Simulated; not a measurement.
`[CH3][Ge]([OH])([F])[F]` + H–F → `[CH3][Ge]([F])([F])[F]` + H₂O at 700 K and 1 bar (ligand exchange at a Ge–O bond).

Program: an electronic-structure code. Geometries: PBE0-D4/def2-TZVP. ΔE: electronic, gas phase. CCSD(T)/CBS adds triple-zeta CCSD(T) − MP2 to the extrapolated MP2 energy (def2 sets, frozen cores). This one scheme is used for every species. For Ge outer-core shells are correlated without core-valence functions, which leaves a few kJ/mol of doubt a bond. Scalar relativity is left out up to krypton. One conformer a species, not always the lowest.

```json
{"species": "`[CH3][Ge]([OH])([F])[F]`", "CCSD(T)/CBS energy (Eh)": "-2391.46120", "H − E (kJ/mol)": "221.6", "S (J/(mol·K))": "469.4"}
{"species": "H–F", "CCSD(T)/CBS energy (Eh)": "-100.39570", "H − E (kJ/mol)": "45.2", "S (J/(mol·K))": "198.5"}
{"species": "`[CH3][Ge]([F])([F])[F]`", "CCSD(T)/CBS energy (Eh)": "-2415.48494", "H − E (kJ/mol)": "185.1", "S (J/(mol·K))": "439.2"}
{"species": "H₂O", "CCSD(T)/CBS energy (Eh)": "-76.37941", "H − E (kJ/mol)": "80.5", "S (J/(mol·K))": "218.4"}
```

H − E and S are ideal-gas, rigid-rotor, harmonic terms from PBE0-D4/def2-TZVP, for one conformer and one mirror image of each species. 1 Eh = 2625.50 kJ/mol, R = 8.31446 J/(mol·K).

Q: By hand: ΔE, ΔH, ΔS and ΔG.

A: ΔE = (-2415.48494) + (-76.37941) − (-2391.46120) − (-100.39570) = -0.00745 Eh = -19.6 kJ/mol. Δ(H − E) = 185.1 + 80.5 − 221.6 − 45.2 = -1.2, so ΔH = -20.8 kJ/mol. ΔS = 439.2 + 218.4 − 469.4 − 198.5 = -10.3 J/(mol·K). ΔG = -20.8 − 700 × (-10.3)/1000 = -13.6 kJ/mol.

Q: By hand: the equilibrium constant, and the temperature at which ΔG would vanish if ΔH and ΔS stayed fixed.

A: log₁₀ K = −ΔG/(RT ln 10) = 1.0. ΔG = 0 at ΔH/ΔS = 2019 K, though so small a ΔS makes that figure unsure.

TΔS isn't small against ΔH here. A doubt of 5 kJ/mol in ΔE shifts log₁₀ K by 0.4 here. Other conformers and mirror images would add mixing entropy, several J/(mol·K) or more a flexible species. These are equilibria of isolated gas molecules and say nothing of rates. Largest T1 diagnostic: 0.012 (customary marks: 0.02 for closed shells, 0.045 for open ones).

Wall times of runs on species here (2 to 9 atoms): PBE0-D4/def2-TZVP relaxation (4 runs), 0.76 to 28 s each; PBE0-D4/def2-TZVP vibrational analysis (4 runs), 0.8 s to 1.7 min each. They ran on 2 to 4 threads of AMD EPYC 9R45 (where recorded). Some hosts were shared with other jobs. The program was a development build.
